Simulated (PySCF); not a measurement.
Species: BMe2(OEt), C4H11BO.
InChI=1S/C4H11BO/c1-4-6-5(2)3/h4H2,1-3H3

The closed-shell ground state was solved at several levels (PySCF, density fitting, gas phase, non-relativistic). Isolated species at its PBE0-D3(BJ)/def2-SVP geometry (one conformer only).

| level | basis functions | HOMO (eV) | LUMO (eV) | gap (eV) | dipole (D) |
| --- | --- | --- | --- | --- | --- |
| B3LYP/pcJ-1 | 272 | -7.79 | 0.47 | 8.26 | 1.52 |
| B3LYP/def2-SVPD | 211 | -7.81 | 0.15 | 7.96 | 1.42 |
| PBE0/pcSseg-1 | 157 | -8.01 | 0.71 | 8.72 | 1.52 |

Problem. Estimate the row for B3LYP/pcSseg-1, a basis of 157 functions; the other rows only guide the guess.

Solution. HOMO -7.78 eV, LUMO 0.48 eV, gap 8.26 eV, dipole 1.52 D.

Problem. Over all these levels, which gives the widest orbital gap and which the narrowest?

Solution. PBE0/pcSseg-1 (global hybrid, 25 % exact exchange) has the widest, 8.72 eV, and B3LYP/def2-SVPD (global hybrid, 20 % exact exchange) the narrowest, 7.96 eV. Functional and basis both differ between the two, so the spread mixes both effects.

Problem. How much does the basis alone move the frontier levels among the 3 B3LYP rows (the withheld one included)?

Solution. The HOMO by 0.03 eV and the LUMO by 0.33 eV. By rising basis size (HOMO, LUMO in eV): pcSseg-1 -7.78, 0.48; def2-SVPD -7.81, 0.15; pcJ-1 -7.79, 0.47.

Problem. How far do the dipole and the HOMO energy spread over the levels?

Solution. The dipole runs from 1.42 to 1.52 D (mean 1.50 D) and the HOMO from -8.01 to -7.78 eV.

Wall times with 17 atoms in the input: B3LYP/pcSseg-1 NMR shielding, 15 s; PBE0/pcSseg-1 NMR shielding, 22 s; TDDFT B3LYP/def2-SVPD, 42 s; B3LYP/pcJ-1 indirect spin-spin coupling, 63 s. They ran on one thread of Arm Neoverse V1. This isn't a like-for-like benchmark. The hosts were shared, so the times are rough.
